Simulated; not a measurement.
Reactions of ClH5O4Si2 (`O[SiH](O)O[SiH](O)Cl`).

Isolated molecules relaxed with PBE0-D4/def2-TZVP; ΔE leaves out vibrations. CCSD(T)/CBS is the MP2 limit (def2-TZVPP, def2-QZVPP) plus CCSD(T) − MP2 in def2-TZVPP, frozen cores. This one scheme is used for every species. DFT in def2-TZVPP. For Ge outer-core shells are correlated without core-valence functions, which leaves a few kJ/mol of doubt a bond. Scalar relativity is left out up to krypton. One conformer a species, not always the lowest.

| reaction | ωB97X-V (kcal/mol) | HF/CBS(def2) (kcal/mol) | CCSD(T)/CBS(def2) (kcal/mol) |
| --- | --- | --- | --- |
| `O[SiH](O)O[SiH](O)Cl` + `[NH2][GeH2][OH]` → `[OH][GeH2][NH][SiH](O)Cl` + `O[SiH](O)O` | 9.1 | 13.5 | 9.0 |
| `O[SiH](O)O[SiH](O)Cl` + `N[SiH](O)O` → `O[SiH](O)N[SiH](O)Cl` + `O[SiH](O)O` | 11.6 | 15.2 | 11.8 |
| `O[SiH](O)O[SiH](O)Cl` + HCl → `O[SiH](Cl)Cl` + `O[SiH](O)O` | 7.2 | 9.4 | 7.8 |
| `O[SiH](O)O[SiH](O)Cl` + `BC` → `CB[SiH](O)Cl` + `O[SiH](O)O` | 36.8 | 43.2 | 37.4 |

Largest T1 diagnostic: 0.011, for `[OH][GeH2][NH][SiH](O)Cl`.

Wall-clock times of runs on species here: PBE0-D4/def2-TZVP vibrational analysis (5 runs), 1.5 s to 1.7 min each. They ran on 2 threads of AMD EPYC 7R13 or Arm Neoverse V1 (where recorded). Some shared hosts; development build.
